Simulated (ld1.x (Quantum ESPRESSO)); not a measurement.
Logarithmic derivatives: zinc (Zn), TM

```
Element                 : Zn
Generator               : ld1.x (Quantum ESPRESSO) 7.5
Type                    : norm-conserving Troullier–Martins (Kleinman–Bylander form)
Functional              : PBE
Relativity              : scalar-relativistic
Frozen core             : [Ne]
Valence charge          : 20
Reference configuration : 3s2 3p6 3d10 4s1.5 4p0 (charge +0.5)
Partial waves           : 3s (bound): rc 0.95 bohr; 3d (bound): rc 1.25 bohr; 3p (bound): rc 0.80 bohr
Local potential         : the p channel
Core correction         : none
```

Occupied shells without a wave of their own: 4s. They enter only through the test configuration that unscreens the potential.

The phase is arctan(r·u′/u) with u = r·R(r), unwrapped; energies in Ry, scanned from -12 to 5 Ry. A pole is an energy at which the radial function vanishes at the test radius. The pseudo phase is shifted by a multiple of π to meet the all-electron one at the reference energy, and phase errors are pseudo minus all-electron; the curves can meet again beyond the range given. Levels narrower than the energy grid can be missing from the lists of poles.

```json
{"channel": "s", "radius (bohr)": "1.36", "reference energy (Ry)": "-9.84", "poles, all-electron": "-9.28", "poles, pseudo": "-9.29", "unbroken range about the reference energy with phases within 0.05 rad": "below 0.1", "phase error 1 Ry above the reference energy (rad)": "-0.000"}
{"channel": "p", "radius (bohr)": "1.36", "reference energy (Ry)": "-6.47", "poles, all-electron": "-5.71", "poles, pseudo": "-5.71", "unbroken range about the reference energy with phases within 0.05 rad": "below 4.7", "phase error 1 Ry above the reference energy (rad)": "-0.000"}
{"channel": "d", "radius (bohr)": "1.36", "reference energy (Ry)": "-1.08", "poles, all-electron": "0.18", "poles, pseudo": "0.20", "unbroken range about the reference energy with phases within 0.05 rad": "below 4.8", "phase error 1 Ry above the reference energy (rad)": "+0.003"}
```

The potential misses its own reference levels by up to 0.3 eV.

Phases in the d channel:

```csv
E (Ry),all-electron,pseudo
-12.00,1.357,1.357
-11.76,1.354,1.355
-11.52,1.352,1.352
-11.28,1.350,1.350
-11.04,1.347,1.347
-10.80,1.345,1.345
-10.56,1.342,1.342
-10.32,1.339,1.339
-10.08,1.336,1.336
-9.84,1.333,1.333
-9.60,1.330,1.330
-9.36,1.326,1.327
-9.12,1.323,1.323
-8.88,1.319,1.320
-8.64,1.315,1.316
-8.40,1.311,1.312
-8.16,1.307,1.308
-7.92,1.302,1.303
-7.68,1.298,1.298
-7.44,1.293,1.294
-7.20,1.287,1.288
-6.96,1.282,1.282
-6.72,1.275,1.276
-6.48,1.269,1.270
-6.24,1.262,1.263
-6.00,1.254,1.255
-5.76,1.246,1.247
-5.52,1.236,1.238
-5.28,1.226,1.228
-5.04,1.215,1.216
-4.80,1.202,1.204
-4.56,1.188,1.190
-4.32,1.172,1.174
-4.08,1.153,1.155
-3.84,1.131,1.133
-3.60,1.105,1.107
-3.36,1.073,1.075
-3.12,1.033,1.036
-2.88,0.982,0.985
-2.64,0.913,0.917
-2.40,0.817,0.821
-2.16,0.675,0.680
-1.92,0.455,0.460
-1.68,0.111,0.115
-1.44,-0.346,-0.344
-1.20,-0.773,-0.772
-0.96,-1.069,-1.069
-0.72,-1.258,-1.257
-0.48,-1.382,-1.380
-0.24,-1.468,-1.466
0.00,-1.532,-1.529
0.24,-1.582,-1.578
0.48,-1.622,-1.617
0.72,-1.655,-1.650
0.96,-1.684,-1.678
1.20,-1.710,-1.703
1.44,-1.734,-1.726
1.68,-1.755,-1.746
1.92,-1.776,-1.766
2.16,-1.796,-1.784
2.40,-1.815,-1.802
2.64,-1.835,-1.820
2.88,-1.854,-1.838
3.12,-1.875,-1.856
3.36,-1.895,-1.874
3.60,-1.917,-1.893
3.84,-1.940,-1.912
4.08,-1.965,-1.933
4.32,-1.992,-1.955
4.56,-2.021,-1.978
4.80,-2.053,-2.003
```

Run time: the run behind this took 1.5 s on one thread (processor not recorded).
